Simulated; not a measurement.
A set of 12 reactions (redistribution), with CCSD(T)/CBS values in kJ/mol:

```csv
reaction,ΔE
`FB(Cl)Cl` + `FBOC[SiH3]` → `[SiH3]B(Cl)Cl` + `FBOCF`,184.8
`CC(C)[O][InH2]` + `[OH][Ti]([OH])([OH])[I]` → `[InH2][I]` + `CC(C)[O][Ti]([OH])([OH])[OH]`,-102.2
`F[CH2][SnH2][Cl]` + `[SiH3]C[SiH2][SeH]` → `F[CH2][SnH2][SiH3]` + `ClC[SiH2][SeH]`,142.8
`[PH2][GaH2]` + `CO[SiH](C)C` → `C[SiH](C)OP` + `[CH3][GaH2]`,-28.1
`O[SiH2][SiH2]O` + `[NH2][Sc]([O][SiH3])[O][SiH3]` → `O[SiH2][SiH2]O[SiH3]` + `[NH2][Sc]([OH])[O][SiH3]`,10.7
`C[SiH](O)[SiH](O)O` + `C=CO[Si](F)(F)F` → `C=C[SiH](O)[SiH](O)O` + `CO[Si](F)(F)F`,23.4
`O[SiH2][SiH2]O` + `O[SiH](F)CS` → `O[SiH2]C[SiH](O)F` + `O[SiH2]S`,-172.1
`CB[SiH](O)Cl` + `CO[SiH]([SiH3])Cl` → `CO[Si@H](Cl)[Si@H](O)Cl` + `CB[SiH3]`,5.7
`C/N=C(\C)[SiH3]` + `CC(C)BO` → `CC(C)[SiH3]` + `C/N=C(\C)BO`,-16.0
`[F][Ti]([F])([F])[Cl]` + `CC1=CC(C(F)(F)F)=[O+][Ti-]([F])([F])([F])[O]1` → `CC1=CC(C(F)(F)F)=[O+][Ti-]([F])([F])([Cl])[O]1` + `[F][Ti]([F])([F])[F]`,1.0
`C[N](C)[In]([OH])[F]` + `N[SiH2]OC=O` → `C[N](C)[In]([NH2])[OH]` + `O=CO[SiH2]F`,-24.3
`N[Si](F)([SiH3])S` + `[SiH3]B[SiH3]` → `N[SiH](F)S` + `[SiH3]B([SiH3])[SiH3]`,-8.2
```

Isolated molecules relaxed with PBE0-D4/def2-TZVP; ΔE leaves out vibrations. CCSD(T)/CBS is the MP2 limit (def2-TZVPP, def2-QZVPP) plus CCSD(T) − MP2 in def2-TZVPP, frozen cores. This one scheme is used for every species. Double bonds are as drawn, so ΔE can hold a change between cis and trans. DFT in def2-TZVPP. B3LYP here is the variant with VWN-RPA as its local correlation; programs differ in this. Elements past krypton have def2 core potentials. For Ga, I, In, Sc, Se, Sn, Ti outer-core shells are correlated without core-valence functions, which leaves a few kJ/mol of doubt a bond. Scalar relativity is left out up to krypton. Each species was taken in one conformer, which may not be the lowest.

(1) Give the mean, mean absolute and largest difference (level minus CCSD(T)/CBS, kJ/mol) for: PBE-D4, PBE0-D4, ωB97X-V, B2PLYP, PBE, B3LYP, HF/def2-TZVPP, MP2/def2-TZVPP, SCS-MP2/def2-TZVPP, CCSD/def2-TZVPP, MP2/def2-QZVPP, SCS-MP2/def2-QZVPP, MP2/CBS(def2), CCSD/CBS(def2). (Estimate.)

The largest T1 diagnostic in the set is 0.024, for `[F][Ti]([F])([F])[Cl]` (customary mark 0.02).

CCSD(T)/CBS is a level of theory with its own doubt, and the functionals carry their triple-zeta basis error, so these figures describe this set and don't rank the functionals.

Results:

(1) Computed: 
```tsv
level	mean	mean absolute	largest
PBE-D4	2.4	7.6	15.4
PBE0-D4	1.3	5.0	12.5
ωB97X-V	1.1	3.1	9.8
B2PLYP	1.4	1.9	5.3
PBE	3.1	8.1	-16.9
B3LYP	2.0	3.9	9.5
HF/def2-TZVPP	-0.2	5.0	-24.3
MP2/def2-TZVPP	-0.1	3.9	-10.7
SCS-MP2/def2-TZVPP	-0.1	2.3	5.0
CCSD/def2-TZVPP	-0.6	1.3	-6.3
MP2/def2-QZVPP	0.1	4.1	-10.7
SCS-MP2/def2-QZVPP	0.1	2.5	-6.1
MP2/CBS(def2)	0.1	3.9	-10.5
CCSD/CBS(def2)	-0.4	1.3	-8.1
```

Wall times of runs on species here (4 to 18 atoms): PBE-D4/def2-TZVPP single point (47 runs), 0.85 to 9.5 s each on 2 to 11 threads, plus one NVIDIA H100 GPU for 13 of the runs; wB97X-V/def2-TZVPP single point (47 runs), 2.3 to 20 s each on 2 to 11 threads, plus one NVIDIA H100 GPU for 13 of the runs; PBE0-D4/def2-TZVP relaxation (47 runs), 5 s to 3.7 min each on 2 to 11 threads, plus one NVIDIA H100 GPU for 14 of the runs; PBE0-D4/def2-TZVP vibrational analysis (28 runs), 12 s to 4 min each on 2 to 4 threads, plus one NVIDIA H100 GPU for 5 of the runs. They ran on various AMD EPYC, Arm Neoverse and Intel Xeon processors (where recorded). Some hosts and some GPUs were shared with other jobs. The program was a development build.
